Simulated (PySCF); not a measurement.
Ligand exchange on a metal centre used in film growth or etching (Ti CH3-H). Gas-phase values, no solvent.

The dipole moment from two functionals at the same geometries (PBE-D3(BJ)/def2-SVP), both in PySCF: PBE-D3(BJ)/def2-TZVP and TPSSh-D3(BJ)/def2-TZVP. 

```
species                                   PBE-D3(BJ)/def2-TZVP (D)  TPSSh-D3(BJ)/def2-TZVP (D)
----------------------------------------  ------------------------  --------------------------
0 of 4 CH3 replaced by H ([Ti(CH3)4])                         0.01                        0.01
1 of 4 CH3 replaced by H ([Ti(CH3)3(H)])                      1.07                        1.08
3 of 4 CH3 replaced by H ([Ti(CH3)(H)3])                      1.34                        1.32
4 of 4 CH3 replaced by H ([Ti(H)4])                           0.00                        0.00
```

Over these rows, drawn at random from the members with no instability flagged (it was tested for open shells, ions and some series alone), PBE minus TPSSh-D3(BJ): mean 0.00 D, from -0.01 D to +0.02 D.
